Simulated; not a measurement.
Reactions of C3H6AlCl, SMILES `CC(Cl)=[CH][AlH2]`.

Computed with an electronic-structure code on PBE0-D4/def2-TZVP structures; ΔE is electronic, products minus reactants. CCSD(T)/CBS adds triple-zeta CCSD(T) − MP2 to the extrapolated MP2 energy (def2 sets, frozen cores). This one scheme is used for every species. Double bonds are as drawn, so ΔE can hold a change between cis and trans. For Ge outer-core shells are correlated without core-valence functions, which leaves a few kJ/mol of doubt a bond. Scalar relativity is left out up to krypton. One conformer a species, not always the lowest. Close contacts that the SMILES don't draw, and that count in the energies: Cl···Al 2.60 Å in `O[B]([AlH2])CCl`.

Task: Order these by ΔE at CCSD(T)/CBS, lowest first. (An estimate is asked.)
A. `C/C(Cl)=[CH]\[AlH2]` + `OBCCl` → `O[B]([AlH2])CCl` + `C=C(C)Cl`
B. `C/C(Cl)=[CH]\[AlH2]` + `O=C/C=C\O` → `O=C/C=[CH]/[AlH2]` + `C/C(Cl)=C\O`
C. `C/C(Cl)=[CH]\[AlH2]` + `[CH3][Ge]([F])([F])[Cl]` → `[CH3][Ge]([F])([F])[AlH2]` + `C/C(Cl)=C\Cl`
D. `C/C(Cl)=[CH]\[AlH2]` + `FCN[SiH2][SiH3]` → `[AlH2][NH][SiH2][SiH3]` + `C/C(Cl)=C/CF`
E. `C/C(Cl)=[CH]\[AlH2]` + `OC=S` → `[AlH2][O]C=S` + `C=C(C)Cl`
F. `C/C(Cl)=[CH]\[AlH2]` + `NBN` → `CB(N)N` + `[AlH2]/[CH]=C/Cl`
G. `C/C(Cl)=[CH]\[AlH2]` + `CC1=C[SiH]1F` → `CC1=C[SiH]1[AlH2]` + `C/C(Cl)=C/F`
H. `C/C(Cl)=[CH]\[AlH2]` + `N=C=C=O` → `CN=C=C=O` + `[AlH2]/[CH]=C/Cl`

Result: E (-29.3 kcal/mol), D (-24.0 kcal/mol), F (-5.6 kcal/mol), H (+7.1 kcal/mol), A (+11.4 kcal/mol), B (+16.9 kcal/mol), C (+32.8 kcal/mol), G (+57.3 kcal/mol).

Largest T1 diagnostic: 0.019, for `N=C=C=O`.

Wall-clock times of runs on species here (5 to 13 atoms): PBE0-D4/def2-TZVP relaxation (23 runs), 11 to 89 s each on 2 to 4 threads, plus one NVIDIA H100 GPU for one of the runs; PBE0-D4/def2-TZVP vibrational analysis (17 runs), 22 s to 5.8 min each on 2 to 4 threads. They ran on various AMD EPYC, Arm Neoverse and Intel Xeon processors (where recorded). Some hosts and some GPUs were shared, and the program was a development build.
